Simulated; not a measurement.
Minus the highest occupied eigenvalue as an estimate of the ionisation energy, Ra20+ to Ra39+. The LB94 potential has the -1/r tail that LDA and GGA lack but no energy functional. Method: Dirac Kohn-Sham, LB94 model potential, spin-unpolarised, spherical densities, finite nucleus; open shells fill j = l - 1/2 first; Fermi nuclear charge, rms radius 5.7211 fm; computed with a radial shooting solver on a logarithmic mesh with Libxc functionals.

species,configuration,HOMO,-e(HOMO) (eV),<r> (bohr),"IE, NIST (eV)",kind
Ra20+,[Xe] 4f14,5p3/2,555.09,0.777,570,theory
Ra21+,[Kr] 4d10 4f14 5s2 5p5,5p3/2,585.11,0.770,600,theory
Ra22+,[Kr] 4d10 4f14 5s2 5p4,5p3/2,615.54,0.763,630,theory
Ra23+,[Kr] 4d10 4f14 5s2 5p3,5p3/2,646.40,0.756,660,theory
Ra24+,[Kr] 4d10 4f14 5s2 5p2,5p1/2,730.57,0.695,740,theory
Ra25+,[Kr] 4d10 4f14 5s2 5p1,5p1/2,764.46,0.689,770,theory
Ra26+,[Kr] 4d10 4f14 5s2,5s1/2,857.50,0.668,860,theory
Ra27+,[Kr] 4d10 4f14 5s1,5s1/2,893.22,0.662,900,theory
Ra28+,[Kr] 4d10 4f14,4f7/2,1019.0,0.373,970,theory
Ra29+,[Kr] 4d10 4f13,4f7/2,1076.4,0.368,1040,theory
Ra30+,[Kr] 4d10 4f12,4f7/2,1134.9,0.363,1110,theory
Ra31+,[Kr] 4d10 4f11,4f7/2,1194.6,0.359,1180,theory
Ra32+,[Kr] 4d10 4f10,4f7/2,1255.3,0.355,1250,theory
Ra33+,[Kr] 4d10 4f9,4f7/2,1317.2,0.351,1320,theory
Ra34+,[Kr] 4d10 4f8,4f7/2,1380.1,0.347,1390,theory
Ra35+,[Kr] 4d10 4f7,4f7/2,1444.2,0.343,1460,theory
Ra36+,[Kr] 4d10 4f6,4f5/2,1520.5,0.335,1530,theory
Ra37+,[Kr] 4d10 4f5,4f5/2,1587.2,0.332,1610,theory
Ra38+,[Kr] 4d10 4f4,4f5/2,1655.0,0.328,1680,theory
Ra39+,[Kr] 4d10 4f3,4f5/2,1723.9,0.325,1750,theory

Reference values: NIST Atomic Spectra Database (exp. = measured, semi-emp. = semi-empirical, theory = theoretical value adopted there). Spin polarisation and multiplet splitting are left out.

Beside tabulated values, note that spin-unpolarised runs miss the spin-polarisation part of the exchange energy of open shells.

Run times: 20 timed runs behind this needed 0.14 to 0.26 s of wall time each (median 0.16 s), on one thread (processor not recorded).
